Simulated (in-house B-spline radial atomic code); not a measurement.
Ionisation energies along the 24-electron series, configuration [Ar] 3d6, as differences of self-consistent energies. Dirac energy differences include first-order Breit, QED and recoil terms. NIST's values go from ground level to ground level; the uncertainty of those that are theory runs from under 0.1 % in few-electron ions to several per cent in heavy many-electron ones. Computed with a radial B-spline atomic code at the basis-set limit: Dirac-Hartree-Fock, average of the configuration, finite nuclei.

```tsv
ion	configuration after	ionisation energy (eV)	IE/(q+1)² (eV)	Breit and QED recoil part (eV)	tabulated value (eV)	computed minus tabulated (eV)
Es75+	[Ar] 3d5	9835.1	1.7028	-10.49	9720	115
Fm76+	[Ar] 3d5	10086.3	1.7012	-10.902	9970	116
Md77+	[Ar] 3d5	?	?	?	?	?
No78+	[Ar] 3d5	10598.6	1.6982	-11.758	10470	129
Lr79+	[Ar] 3d5	?	?	?	?	?
Rf80+	[Ar] 3d5	11124.1	1.6955	-12.658	10980	144
Db81+	[Ar] 3d5	11391.8	1.6942	-13.126	11240	152
```

(1) Fill in the row of Md77+.

(2) Fill in the row of Lr79+.

Where a p, d or f electron is removed, the computed value is a mean over both j, so it misses the tabulated one by a part of the spin-orbit splitting; averaging over terms and missing correlation add to the gap, relatively most at low charge.

Answers

(1) ionisation energy (eV): 10340.8; IE/(q+1)² (eV): 1.6997; Breit and QED recoil part (eV): -11.324; tabulated value (eV): 10220; computed minus tabulated (eV): 121.

(2) ionisation energy (eV): 10859.7; IE/(q+1)² (eV): 1.6968; Breit and QED recoil part (eV): -12.202; tabulated value (eV): 10720; computed minus tabulated (eV): 140.

Cost: 14 timed runs behind this took 0.38 to 0.91 s of wall time each (median 0.57 s), on one thread (processor not recorded).
